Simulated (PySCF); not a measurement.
A PySCF script (with the pyscf-properties extension) for the NMR shieldings of C2H6Na2, on a PBE0-D3(BJ)/def2-SVP geometry:

```python
import basis_set_exchange as bse
import numpy as np
from pyscf import gto, dft
from pyscf.prop import nmr

atoms = """
Na   -1.325848    0.018118   -0.071526
C    -0.112189    0.060794    2.075307
Na    1.329010   -0.067846    0.072258
C     0.112204   -0.056141   -2.075526
H    -0.247924    1.085122    2.482550
H    -0.939700   -0.525468    2.532125
H     0.772945   -0.323283    2.629652
H     0.959962   -0.634232   -2.505044
H    -0.759210   -0.505410   -2.601380
H     0.210759    0.948346   -2.538416
"""
names = dict.fromkeys(["Na", "C", "H"], "pcSseg-1")
basis = {el: gto.basis.parse(bse.get_basis(n, elements=[el], fmt="nwchem")) for el, n in names.items()}
mol = gto.M(atom=atoms, basis=basis, charge=0, verbose=0)
mf = dft.RKS(mol, xc="PBE0")
mf.grids.level = 2
mf.grids.alignment = dft.numint.BLKSIZE   # the property module wants whole blocks of grid points
mf.conv_tol = 1e-9
mf.kernel()

calc = nmr.RKS(mf)   # GIAO
C = mf.mo_coeff
Co = C[:, mf.mo_occ > 0]
resp = mf.gen_response(singlet=True, hermi=2)
def vind(x):   # induced exchange potential for any number of trial vectors
    d = np.einsum("pi,xij,qj->xpq", C, 2 * x.reshape(-1, C.shape[1], Co.shape[1]), Co, optimize=True)
    return np.einsum("xpq,pi,qj->xij", resp(d - d.transpose(0, 2, 1)), C, Co, optimize=True).ravel()
mo1, _ = nmr.rhf.solve_mo1(calc, with_cphf=vind)
sigma = calc.kernel(mo1)
for i, s in enumerate(sigma):   # ppm
    print("%2d %-2s %9.2f" % (i, mol.atom_pure_symbol(i), np.trace(s) / 3))
```

**Question.** What are the results?

**Answer.** 
```
 0 Na    521.56
 1 C     215.78
 2 Na    521.05
 3 C     215.80
 4 H      33.29
 5 H      33.36
 6 H      33.37
 7 H      33.37
 8 H      33.37
 9 H      33.30
```

These numbers come from an equivalent density-fitted implementation of the same equations, which agrees with the script to about 0.01 ppm for H and up to a few tenths of a ppm for heavy atoms, so last digits may differ.

Size and cost of the density-fitted run: 96 basis functions, 6 s wall time on 1 thread of an Arm Neoverse V1, shared host.
